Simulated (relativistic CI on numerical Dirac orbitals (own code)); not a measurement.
Radial Dirac CI calculation of Ta⁴⁹⁺.

Command:

```sh
python run_levels.py task.json out
```

Input:

```
atom Ta  Z=73  charge=49  electrons=24
nucleus A=181  rms_radius_fm=5.3507
hamiltonian dirac-coulomb  breit=on  qed=on  c_scale=1
orbitals kli  potential=per-configuration
slater_scale 1
correlation none
mixing on
grid step=0.0125 r_max=2.6
scf mixing=0.4 start=green max_iterations=20 tolerance=2e-08 node_fill=0.05
configurations
  [Ar] 3d6
  [Ne] 3s2 3p5 3d7
  [Ne] 3s2 3p4 3d8
  [Ne] 3s 3p6 3d7
  [Ne] 3p6 3d8
end
```

Output:

```
SCF 1: [Ar] 3d6
 iter      energy (Ha)   residual   last orbital (Ha)
    1    -13505.934032   6.36e+00   -236.94881
    2    -13579.874572   3.68e+00   -202.90859
    3    -13615.532287   1.48e-01   -161.92276
    4    -13615.637653   8.33e-02   -162.96574
    5    -13615.655346   5.42e-04   -162.16590
    6    -13615.655348   8.75e-05   -162.16085
    7    -13615.655348   9.83e-06   -162.15961
    8    -13615.655348   6.63e-08   -162.15973
    9    -13615.655348   5.98e-08   -162.15973
   10    -13615.655348   6.63e-11   -162.15973
SCF 2: [Ne] 3s2 3p5 3d7
 iter      energy (Ha)   residual   last orbital (Ha)
    1    -13485.999609   6.39e+00   -236.94881
    2    -13561.510928   3.69e+00   -202.67723
    3    -13597.831676   1.52e-01   -161.51028
    4    -13597.949208   8.49e-02   -162.58163
    5    -13597.967447   3.83e-04   -161.75197
    6    -13597.967452   3.23e-04   -161.75182
    7    -13597.967448   1.38e-05   -161.74803
    8    -13597.967448   5.52e-07   -161.74819
    9    -13597.967449   8.15e-08   -161.74819
   10    -13597.967449   1.67e-09   -161.74819
SCF 3: [Ne] 3s2 3p4 3d8
 iter      energy (Ha)   residual   last orbital (Ha)
    1    -13465.689192   6.42e+00   -236.94881
    2    -13542.829020   3.71e+00   -202.44614
    3    -13579.834599   1.57e-01   -161.10250
    4    -13579.963827   8.90e-02   -162.21238
    5    -13579.984306   4.69e-04   -161.34452
    6    -13579.984304   2.55e-04   -161.34293
    7    -13579.984299   1.36e-05   -161.33980
    8    -13579.984300   1.28e-07   -161.33996
      ... 12 steps not shown
SCF 5: [Ne] 3p6 3d8
 iter      energy (Ha)   residual   last orbital (Ha)
    1    -13430.913718   6.45e+00   -236.94881
    2    -13510.292268   3.72e+00   -202.39333
    3    -13548.100029   1.64e-01   -161.10659
    4    -13548.253644   9.21e-02   -162.27465
    5    -13548.273376   7.43e-04   -161.37993
    6    -13548.273360   2.60e-04   -161.37465
    7    -13548.273351   3.63e-06   -161.37147
    8    -13548.273351   1.03e-07   -161.37152
    9    -13548.273351   9.72e-08   -161.37152
   10    -13548.273351   6.17e-11   -161.37152
orbital energies (Ha): 2s -531.9801  2p1/2 -513.9535  2p3/2 -466.9314  3s -195.1075  3p1/2 -187.5922  3p3/2 -176.4296  3d3/2 -164.6953  3d5/2 -162.1597
configuration averages (Ha): Dirac-Coulomb, Breit, QED
  3s2 3p6 3d6                 -13615.655348   15.094198   11.043735
  3s2 3p5 3d7                 -13597.967449   14.968362   11.024459
  3s2 3p4 3d8                 -13579.984300   14.848127   11.005253
  3s 3p6 3d7                  -13582.162450   15.014952   10.884516
  3p6 3d8                     -13548.273351   14.944085   10.725938
levels: no., configuration, term, J, E (cm-1), weight
   1 3s2 3p6 3d6            3F   4                0.0  0.41
   2 3s2 3p6 3d6            3P   2            61131.2  0.40
   3 3s2 3p6 3d6            3P   0           200531.3  0.53
   4 3s2 3p6 3d6            5D   3           471967.7  0.63
   5 3s2 3p6 3d6            5D   4           485566.1  0.45
   6 3s2 3p6 3d6            5D   1           509761.5  0.48
   7 3s2 3p6 3d6            3G   5           550666.9  0.61
   8 3s2 3p6 3d6            3H   6           550958.0  0.67
   9 3s2 3p6 3d6            3F   2           603108.2  0.47
  10 3s2 3p6 3d6            3D   3           615388.2  0.32
  11 3s2 3p6 3d6            3P   0           692433.2  0.68
  12 3s2 3p6 3d6            1G   4           724919.8  0.43
  13 3s2 3p6 3d6            3D   2           729117.5  0.34
  14 3s2 3p6 3d6            3P   1           731519.9  0.64
lowest total energy -13593.793927 Ha
end: converged
```

Against the reference input this run has: iteration limit 20. The reference run ends at -13593.793927 Ha with Breit and QED terms. The change (iteration limit 20) leaves the energy and the levels as they were.
